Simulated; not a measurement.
Values are calculated unless marked as measured or tabulated.
Question: All-electron atom: Ac LXXI in [Ar] 3d1. Code: a radial shooting solver on a logarithmic mesh with Libxc functionals. Model: scalar-relativistic Kohn-Sham, LDA (Slater exchange, VWN5 correlation), spin-polarised, spherical densities, finite nucleus; open shells are filled with parallel spins first (spin-orbit coupling, left out, can overturn this in heavy ions); Fermi nuclear charge, rms radius 5.6697 fm. Some entries of the table are withheld. Estimate them.

orbital  occ.  eigenvalue (eV)  <r^2> (bohr^2)
1s up       1        -112675.3       0.0002875
1s down     1        -112675.0       0.0002875
2s up       1        -25362.82        0.004252
2s down     1        -25355.63        0.004250
2p up       3        -22236.53        0.003716
2p down     3        -22230.39        0.003714
3s up       1        -9878.305             (1)
3s down     1        -9869.613             (2)
3p up       3        -8979.342         0.02534
3p down     3        -8970.804         0.02536
3d up       1        -8303.287         0.02006
3d down     0        -8292.614         0.02009

Answer: 
(1) 3s up <r^2> (bohr^2): 0.02472
(2) 3s down <r^2> (bohr^2): 0.02474

Time and hardware: the calculation behind this took 0.11 s of wall time on one thread (processor not recorded).
